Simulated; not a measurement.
Isomers of CHNS. All species are isolated molecules in the gas phase. Strings in code marks are SMILES.

Quantity: electronic energy of isomers of CHNS relative to `N=C=S`, in kJ/mol.

Species formed or compared: `N#CS` (neutral, multiplicity 1), with this geometry (Å):

```xyz
4

N      1.7627    -0.2697     0.0053
C      0.6629     0.0814     0.0018
S     -0.9134     0.6972    -0.0034
H     -1.5122    -0.5089    -0.0038
```

**Question.** Predict the electronic energy of isomers of CHNS relative to `N=C=S` from frozen-core CCSD(T)/cc-pVQZ // B3LYP-D3(BJ)/def2-TZVP.

**Answer.** 32.81 kJ/mol.
